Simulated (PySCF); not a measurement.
# Distorted geometries of [W(Cp)(CO)2]2+

[W(Cp)(CO)2]2+ (quartet). PySCF 2.14.0, UKS BP86, W def2-SVP with ECP60, C def2-SVP, H def2-SVP, O def2-SVP; non-relativistic Hamiltonian with scalar-relativistic core potentials where named; density fitting; no spin-orbit coupling. Relaxed geometry:

```xyz
15

W     0.0000    0.3082   -0.1948
C     0.0000    1.2622    1.9646
C    -1.1700    0.4300    1.8568
C    -0.7274   -0.9136    1.6122
C     0.7274   -0.9136    1.6122
C     1.1700    0.4300    1.8568
H     0.0000    2.3550    2.1204
H    -2.2165    0.7684    1.9362
H    -1.3689   -1.8029    1.4904
H     1.3689   -1.8029    1.4904
H     2.2165    0.7684    1.9362
C     1.7003   -0.1024   -1.4997
O     2.6186   -0.3422   -2.1258
C    -1.7003   -0.1024   -1.4997
O    -2.6186   -0.3422   -2.1258
```

**Question.** Order these distorted geometries by energy above the relaxed one, lowest first.
A.
```xyz
15

W     0.0358    0.3239   -0.2052
C    -0.0683    1.3209    1.9007
C    -1.1316    0.5050    1.8783
C    -0.7599   -0.9904    1.6885
C     0.6594   -0.8988    1.4894
C     1.1576    0.4357    1.8284
H    -0.0099    2.3702    2.1297
H    -2.2063    0.7970    1.8981
H    -1.2895   -1.7982    1.5478
H     1.4293   -1.8198    1.4575
H     2.1824    0.7620    2.0013
C     1.6571   -0.1579   -1.5416
O     2.6166   -0.3236   -2.1305
C    -1.7149   -0.1154   -1.3983
O    -2.5578   -0.4107   -2.1142
```
B.
```xyz
15

W     0.0388    0.2924   -0.1755
C     0.0182    1.3150    1.9615
C    -1.1717    0.3766    1.8154
C    -0.7640   -0.9531    1.6113
C     0.7176   -0.9066    1.5886
C     1.2367    0.3905    1.8922
H     0.0223    2.3126    2.1327
H    -2.1925    0.8207    1.9348
H    -1.3926   -1.8104    1.4680
H     1.3288   -1.8175    1.4857
H     2.2361    0.7914    1.9225
C     1.7069   -0.0548   -1.4877
O     2.5704   -0.2834   -2.0881
C    -1.7372   -0.1157   -1.5096
O    -2.6177   -0.3579   -2.1217
```
C.
```xyz
15

W     0.1546    0.0396    0.0781
C     0.3008    1.1709    2.0771
C    -1.2627    0.5828    1.7615
C    -1.2119   -0.8556    1.4755
C     0.9053   -0.9518    1.6355
C     1.1084    0.6227    1.8234
H     0.0012    2.4288    2.3040
H    -2.1703    0.7754    1.9682
H    -1.3181   -1.8885    1.5539
H     1.4216   -1.5582    1.3039
H     2.2803    0.6805    1.8009
C     1.8353   -0.1640   -1.3476
O     2.4582   -0.4778   -2.1904
C    -1.7789   -0.0011   -1.5621
O    -2.7239   -0.4036   -2.2518
```

**Answer.** B (0.99 eV), A (1.36 eV), C (17.02 eV).

**Question.** Which forces (eV/Å) act in the one that lies 0.99 eV up?

**Answer.** 
```
W   -0.80  0.21 -0.22
C    0.50 -7.79 -1.14
C    0.21  3.09  1.04
C    1.96  1.50  0.07
C    0.13 -1.03  0.38
C   -3.58  1.73 -0.29
H   -0.12  3.95  0.58
H    0.26 -0.58 -0.22
H   -0.54 -0.95 -0.11
H    0.12 -0.05 -0.10
H    1.04 -0.12  0.14
C   -6.89  1.84  4.77
O    7.34 -1.91 -5.11
C    4.32  1.16  2.88
O   -3.94 -1.05 -2.69
```
Forces carry noise of the integration grid, about 0.01 to 0.03 eV/Å.

No frequency check is given that shows the relaxed geometry to be a minimum. Open shells may have lower solutions than the one found.

Time and hardware: 4 timed runs behind this (inputs of 15 atoms) needed 42 s to 19 min of wall time each, on 4 threads of Intel Xeon at 2.5 GHz (Skylake/Cascade Lake). The hosts were shared, so the times are rough.
